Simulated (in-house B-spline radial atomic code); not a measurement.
Whole-atom quantities along the 9-electron series, configuration [He] 2s2 2p5. Breit and QED terms are first order and not part of the total energy; the density at the nucleus is averaged over the nuclear charge. Computed with a radial B-spline atomic code at the basis-set limit: Dirac-Hartree-Fock, average of the configuration, finite nuclei.

For ions that NIST doesn't list, the configuration is carried over from the isoelectronic series.

```
   ion    Z  E/Z² (Eh)  Σ<r²> (bohr²)  n(0)/Z³ (bohr⁻³)  Lamb diamagnetic shielding (ppm)  repulsion over attraction  Breit energy (eV)  vacuum polarisation (eV)  Dirac less non-relativistic energy (Eh)
 Lr94+  103    -2.1255       0.017793            11.586                           9622.57                   0.015812              978.5                   -412.87                                 -3380.78
 Rf95+  104    -2.1354        0.01731             12.24                           9819.93                    0.01559            1013.84                   -439.91                                 -3546.95
 Db96+  105          ?              ?                 ?                                 ?                          ?                  ?                         ?                                        ?
 Sg97+  106     -2.156       0.016385            13.686                           10233.5                   0.015154            1088.08                   -499.78                                 -3902.15
 Bh98+  107    -2.1667       0.015942            14.486                           10450.5                   0.014938            1127.09                   -532.92                                  -4091.9
 Hs99+  108    -2.1777       0.015512            15.372                           10675.2                   0.014724            1167.46                   -568.58                                 -4290.52
Mt100+  109     -2.189       0.015094            16.186                           10905.7                   0.014514            1209.07                   -606.04                                 -4496.96
Ds101+  110          ?              ?                 ?                                 ?                          ?                  ?                         ?                                        ?
Rg102+  111    -2.2126       0.014293            18.163                           11393.9                   0.014097            1296.89                   -690.24                                 -4940.03
Cn103+  112    -2.2249       0.013909             19.25                           11651.3                   0.013891            1343.13                   -736.95                                 -5176.81
Fl105+  114    -2.2506       0.013171            21.684                           12196.3                   0.013483            1440.75                   -841.12                                 -5683.84
Mc106+  115          ?              ?                 ?                                 ?                          ?                  ?                         ?                                        ?
Lv107+  116     -2.278       0.012472             24.54                           12786.3                    0.01308            1545.82                   -961.91                                 -6239.66
Ts108+  117    -2.2924       0.012137            26.146                             13100                    0.01288            1601.41                  -1029.45                                 -6537.48
Og109+  118    -2.3073        0.01181            27.878                           13427.3                   0.012681            1659.17                  -1102.25                                 -6849.46
```

Problem. Fill in the row of Db96+.

Solution. E/Z² (Eh): -2.1455; Σ<r²> (bohr²): 0.01684; n(0)/Z³ (bohr⁻³): 12.938; Lamb diamagnetic shielding (ppm): 10023.5; repulsion over attraction: 0.015371; Breit energy (eV): 1050.35; vacuum polarisation (eV): -468.83; Dirac less non-relativistic energy (Eh): -3720.63.

Problem. Fill in the row of Ds101+.

Solution. E/Z² (Eh): -2.2006; Σ<r²> (bohr²): 0.014688; n(0)/Z³ (bohr⁻³): 17.1; Lamb diamagnetic shielding (ppm): 11144.8; repulsion over attraction: 0.014306; Breit energy (eV): 1252.17; vacuum polarisation (eV): -646.43; Dirac less non-relativistic energy (Eh): -4713.16.

Problem. Fill in the row of Mc106+.

Solution. E/Z² (Eh): -2.2641; Σ<r²> (bohr²): 0.012817; n(0)/Z³ (bohr⁻³): 23.096; Lamb diamagnetic shielding (ppm): 12486; repulsion over attraction: 0.01328; Breit energy (eV): 1492.36; vacuum polarisation (eV): -899.55; Dirac less non-relativistic energy (Eh): -5955.75.

Problem. With what power of Z does the column «vacuum polarisation (eV)» change over this range?

Solution. A fit of the logarithm of its size against log Z from Z = 103 to 118 has slope 7.22.

Timing: 30 timed runs behind this took 0.02 to 0.67 s of wall time each (median 0.16 s), on one thread (processor not recorded).
